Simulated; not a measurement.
The polonium ion Po81+, 3 electrons, occupied as [He] 2s1 (the NIST ground configuration). All-electron calculation, scalar-relativistic Kohn-Sham, XLYP, spin-polarised, spherical densities, finite nucleus; open shells are filled with parallel spins first (spin-orbit coupling, left out, can overturn this in heavy ions); Fermi nuclear charge, rms radius 5.5628 fm. Program: a radial shooting solver on a logarithmic mesh with Libxc functionals.

Local quantities along the radius. ELF = 1/(1 + alpha^2) is the electron localisation function; alpha = (tau - tau_W)/tau_unif compares the Pauli kinetic energy density with that of the uniform gas (summed over spins). tau is taken from the large components.

```
   r/bohr * ELF (the largest magnitude, 1, reaches the edge; | marks zero)
0.0005973 |                                                      *
0.0006575 |                                                      *
0.0007179 |                                                      *
0.0007903 |                                                      *
0.0008699 |                                                      *
0.0009499 |                                                      *
 0.001046 |                                                      *
 0.001151 |                                                      *
 0.001257 |                                                      *
 0.001384 |                                                      *
 0.001523 |                                                      *
 0.001663 |                                                      *
 0.001831 |                                                      *
 0.002015 |                                                      *
   0.0022 |                                                      *
 0.002422 |                                                      *
 0.002666 |                                                      *
 0.002911 |                                                      *
 0.003205 |                                                      *
 0.003528 |                                                      *
 0.003852 |                                                      *
  0.00424 |                                                      *
 0.004668 |                                                      *
 0.005097 |                                                      *
  0.00561 |                                                      *
 0.006176 |                                                      *
 0.006744 |                                                      *
 0.007423 |                                                      *
 0.008171 |                                                      *
 0.008923 |                                                      *
 0.009822 |                                                      *
  0.01081 |                                                      *
  0.01181 |                                                      *
    0.013 |                                                      *
  0.01431 |                                                      *
  0.01562 |                                                     *
   0.0172 |                                                    *
  0.01893 |                                                  *
  0.02067 |                                            *
  0.02275 |                                 *
  0.02504 |                    *
  0.02735 |            *
   0.0301 |       *
  0.03314 |       *
  0.03618 |         *
  0.03983 |                 *
  0.04384 |                                *
  0.04788 |                                            *
   0.0527 |                                                   *
  0.05801 |                                                     *
  0.06335 |                                                      *
  0.06973 |                                                      *
  0.07676 |                                                      *
  0.08382 |                                                      *
  0.09226 |                                                      *
   0.1016 |                                                      *
   0.1109 |                                                      *
   0.1221 |                                                      *
   0.1344 |                                                      *
   0.1467 |                                                      *
   0.1615 |                                                      *
   0.1778 |                                                      *
   0.1942 |                                                      *
   0.2137 |                                                      *
```

On this mesh the ELF has minima near r = 0.033 bohr, which separate the shells.

Self-consistent cycle (total energy in hartree, residual of the potential): 1: -8789.580036, 8e+01; 2: -8789.471872, 6e+01; 3: -8788.913042, 7e-02; 4: -8788.914239, 3e-03; 5: -8788.914198, 9e-05; 6: -8788.914199, 8e-06; 7: -8788.914199, 6e-06; 8: -8788.914199, 2e-06; 9: -8788.914199, 2e-06; 10: -8788.914199, 7e-07; 11: -8788.914199, 5e-07; 12: -8788.914199, 1e-08.

Time and hardware: the calculation behind this took 0.09 s on one thread (processor not recorded).
